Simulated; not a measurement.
```yaml
crystal:
  periodic: [false, false, false]
  atoms:
    - {symbol: In, position_ang: [0.096647, -0.043317, -2.743280]}
    - {symbol: C, position_ang: [-0.018214, -0.009890, -0.250440]}
    - {symbol: N, position_ang: [-0.031907, -0.006728, 0.892817]}
    - {symbol: C, position_ang: [0.039567, -0.072635, 2.304944]}
    - {symbol: H, position_ang: [-1.022255, -0.010816, 2.619804]}
    - {symbol: H, position_ang: [0.545908, 0.878503, 2.685619]}
    - {symbol: H, position_ang: [0.644081, -0.860973, 2.654964]}
    - {symbol: H, position_ang: [1.687381, -0.078589, -2.772603]}
    - {symbol: H, position_ang: [-0.699337, 1.496464, -2.662649]}
    - {symbol: H, position_ang: [-0.811680, -1.570427, -2.757586]}
basis:
  gaussian: {orbitals: def2-SVPD}
total_charge: -1
magnetization: {spin_polarized: true, initial_magnetization: 1}
hamiltonian: {xc: {name: B2GP-PLYP}}
scf: {lower_state_search: off}
output: {forces: true}
```

```sh
$ dft run in.yaml --threads 4 --pin off --events-out ev --progress --plain --max-ram 3916MiB
```

Shortened log:

```
Functional definition: B2GP-PLYP
1502 factors; integrals over basis functions are off by at most 9.0e-4 eV
mean field evaluation 1: about -8806.0191 eV, gradient 1.6e1 eV
mean field evaluation 2: about -8806.0818 eV, gradient 1.6e1 eV
mean field evaluation 4: about -8808.2642 eV, gradient 3.5e0 eV
mean field evaluation 8: about -8808.3703 eV, gradient 3.9e-1 eV
mean field evaluation 16: about -8808.5680 eV, gradient 1.2e-1 eV
a density is far from that of the atoms, so the factors are made again for it
1517 factors; integrals over basis functions are off by at most 8.8e-4 eV
mean field evaluation 32: about -8808.5698 eV, gradient 1.4e-6 eV
mean field -8808.56977926 eV, -323.7089687246 hartree, gradient 4.4e-6 eV, S^2 0.750168; 1 other end points of the search recorded, 0 dependent functions left out
7 core orbitals not correlated: weight in the atoms' cores, before any rotation towards them, 1.000 or more for the frozen orbitals, at most 0.000 for the correlated occupied ones
reference -8808.56990080 eV, -323.7089731912 hartree; 17, 16 occupied and 116, 117 virtual orbitals, 1517 factors
second order -18.11531003 eV of doubles, -0.00000000 eV of singles
Total energy: -8815.09141241 eV, -323.9486343225 hartree
Atom 0 at     0.096647    -0.043317    -2.743280 Å, force    -2.329081    -0.247469     1.460715 eV/Å
Atom 1 at    -0.018214    -0.009890    -0.250440 Å, force     0.225283    -0.017980    -3.041139 eV/Å
Atom 2 at    -0.031907    -0.006728     0.892817 Å, force     0.455944    -0.375400     2.471935 eV/Å
Atom 3 at     0.039567    -0.072635     2.304944 Å, force    -1.007519     3.271664     0.034845 eV/Å
Atom 4 at    -1.022255    -0.010816     2.619804 Å, force     0.524380    -0.545212     0.529223 eV/Å
Atom 5 at     0.545908     0.878503     2.685619 Å, force    -0.519024    -0.775476    -0.504118 eV/Å
Atom 6 at     0.644081    -0.860973     2.654964 Å, force     0.458899    -1.648051     0.351818 eV/Å
Atom 7 at     1.687381    -0.078589    -2.772603 Å, force     2.262390    -0.079957    -0.402727 eV/Å
Atom 8 at    -0.699337     1.496464    -2.662649 Å, force    -0.170653     0.058134    -0.510112 eV/Å
Atom 9 at    -0.811680    -1.570427    -2.757586 Å, force     0.099380     0.359747    -0.390439 eV/Å
Dipole moment:    -0.012719     0.008230    -0.550047 e Å
Checks for a lower state left out: starts, cluster_reference, orbital_swaps, neighbouring_geometries, increment
```

Hardware: 4 threads of Arm Neoverse V2 on a shared host. Wall time 25 s, peak host memory 0.87 GiB.

In the def2 sets In takes a core potential; there is no spin–orbit coupling. Correlated methods freeze 7 core orbitals; core or outer-core shells of In are correlated, in sets that lack core-valence functions.

The dipole of an ion depends on the origin.
